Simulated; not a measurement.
Basis sets compared for [Fe(1,2-C2B9H11)2]2- (C4H22B18Fe²⁻). Charge -2, multiplicity 1. Geometry r2SCAN-D4/def2-SVP. The program on 2 threads of AMD EPYC 7R13 on a shared host and a share (18 GiB) of an NVIDIA H100 80GB HBM3; times are rough, and most runs start from earlier orbitals.

```tsv
atom	x (Å)	y (Å)	z (Å)
B1	-0.6401	-0.8102	1.8217
B2	-3.0596	-2.2240	1.0529
B3	-2.4156	-0.9268	2.0867
B4	-3.2265	-0.5311	0.5719
B5	-1.6834	-2.9085	0.1419
B6	-2.7674	-1.7343	-0.6325
B7	-0.1756	-2.0476	0.6275
B8	-0.9914	-1.6168	-0.8960
B9	-1.4641	-2.4053	1.8365
B10	0.9872	1.6177	0.8936
B11	3.0621	2.2221	-1.0489
B12	2.7638	1.7316	0.6354
B13	3.2245	0.5284	-0.5683
B14	1.4695	2.4070	-1.8374
B15	2.4189	0.9268	-2.0854
B16	0.1767	2.0503	-0.6322
B17	0.6423	0.8130	-1.8253
B18	1.6845	2.9086	-0.1417
C19	-1.9347	-0.2478	-0.5302
C20	-1.7357	0.2096	1.0102
C21	1.7341	-0.2092	-1.0117
C22	1.9298	0.2469	0.5299
Fe23	-0.0015	0.0009	-0.0021
H24	-2.2160	0.5179	-1.2565
H25	-0.0359	-0.4258	2.7973
H26	-4.0455	-2.8559	1.3679
H27	-2.9139	-0.5294	3.1147
H28	-4.2145	0.1574	0.4953
H29	-1.6885	-4.0709	-0.2098
H30	-1.8918	1.2629	1.2530
H31	-3.5190	-1.9183	-1.5621
H32	0.8541	-2.7008	0.6885
H33	-0.6608	-1.8599	-2.0346
H34	-1.3057	-3.1927	2.7474
H35	1.8890	-1.2627	-1.2547
H36	0.6537	1.8608	2.0313
H37	4.0498	2.8527	-1.3609
H38	3.5127	1.9135	1.5676
H39	4.2110	-0.1620	-0.4891
H40	1.3158	3.1956	-2.7481
H41	2.2078	-0.5197	1.2565
H42	2.9196	0.5292	-3.1121
H43	-0.8512	2.7061	-0.6956
H44	0.0407	0.4299	-2.8031
H45	1.6907	4.0708	0.2107
```

Single mean-field runs in def2-SVP, def2-TZVP are fitted with def2-universal-jkfit. A multiply charged anion in the gas phase is held together partly by the finite basis. At PBE-D4/def2-SVP, PBE-D4/def2-TZVP, PBE0-D4/def2-SVP, PBE0-D4/def2-TZVP the highest occupied level of the charge -2 singlet lies above zero (up to 2.19 eV). The electron is either unbound and held by the finite basis, or the level is raised by self-interaction error. The restricted singlet is unstable towards broken spin symmetry in Hartree–Fock (as tested in another run); at PBE-D4/def2-TZVP, PBE0-D4/def2-SVP, PBE0-D4/def2-TZVP this wasn't settled. No other spin state of charge -2 was run. Another isomer (singlet) lies 1.17 eV lower at PBE0-D4/def2-TZVP; other spin states weren't run for this one.

```tsv
level	functions	energy (Eh)	HOMO (eV)	LUMO (eV)	wall time
PBE-D4/def2-SVP	449	-1875.4719	2.19	4.47	3.5 s
PBE0-D4/def2-SVP	449	-1875.6018	0.77	5.68	3.6 s
```

Estimate the rows for PBE-D4/def2-TZVP (with forces), PBE0-D4/def2-TZVP.


```json
{"level": "PBE-D4/def2-TZVP (with forces)", "functions": "859", "energy (Eh)": "-1876.2537", "HOMO (eV)": "2.03", "LUMO (eV)": "4.31", "wall time": "7.5 s"}
{"level": "PBE0-D4/def2-TZVP", "functions": "859", "energy (Eh)": "-1876.3645", "HOMO (eV)": "0.67", "LUMO (eV)": "5.57", "wall time": "6 s"}
```
